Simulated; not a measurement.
Harmonic frequencies (cm⁻¹) at PBE0-D4/def2-TZVP from the program: 41, 139, 315, 369, 457, 547, 586, 657, 659, 806, 835, 931, 1000, 1020, 1101, 1356, 1407, 2608, 2679, 3843, 3908.

Each molecule was computed in one conformer, which needn't be the lowest.

Problem. Which molecule is it?
A. `OB(O)BS`
B. `NCC=C=O`
C. `FB(Cl)CCl`
D. `[TeH]C1=CCO1`

Solution. A.

Wall times of runs on species here: PBE0-D4/def2-TZVP vibrational analysis (4 runs), 1.8 to 2.8 min each. They ran on 2 to 4 threads of Arm Neoverse V1 or Arm Neoverse V2. Shared hosts; development build.
